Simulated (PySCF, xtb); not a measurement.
Al(H)2(OH)(HOMe) (CH₇AlO₂), SMILES CO.[OH][AlH2] (of its parts, which are bonded in the computed structure), neutral, multiplicity 1.

GFN2-xTB in xtb at its own geometry gives an orbital gap of 6.93 eV and a dipole moment of 5.17 D.

Geometry optimised at B3LYP-D3(BJ)/def2-SVP. The structure was generated by enumeration; whether it is a known compound was not checked.

What does PBE0/def2-TZVP (PySCF) give? (An estimate is asked for; the answer gives what the named calculation found.)

gap 7.13 eV (levels -7.16 and -0.03 eV), dipole 4.25 D.
